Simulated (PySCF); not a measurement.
All values below come from PySCF with B3LYP-D3(BJ)/def2-TZVP. All species are isolated molecules in the gas phase. One relaxed conformer stands for a flexible species; it need not be the lowest. B3LYP has the VWN-RPA correlation part, as in Gaussian. Delta-SCF ions had no search for a lower state. Excitations are Tamm–Dancoff values on a coarser integration grid. The basis has no diffuse functions, so Rydberg states are missing or too high.

Reference species (SMILES): `C=C(C#N)C[SiH3]` (neutral, multiplicity 1).

```yaml
vertical ionisation energy (Delta-SCF): 9.76 eV
LUMO: -1.70 eV
T1 excitation (TDA): 3.62 eV
```

After one change: the vertical ionisation energy (Delta-SCF) goes up by 0.12 eV; the LUMO falls by 0.20 eV; the T1 excitation (TDA) falls by 0.03 eV.

Q: What was changed between the two runs? The new species is one of these.
A. `C=C([SiH3])CC#N`
B. `N#CC/C=C/[SiH3]`
C. `C/C([SiH3])=C/C#N`
D. `N#CC/C=C\[SiH3]`

A: C, `C/C([SiH3])=C/C#N`
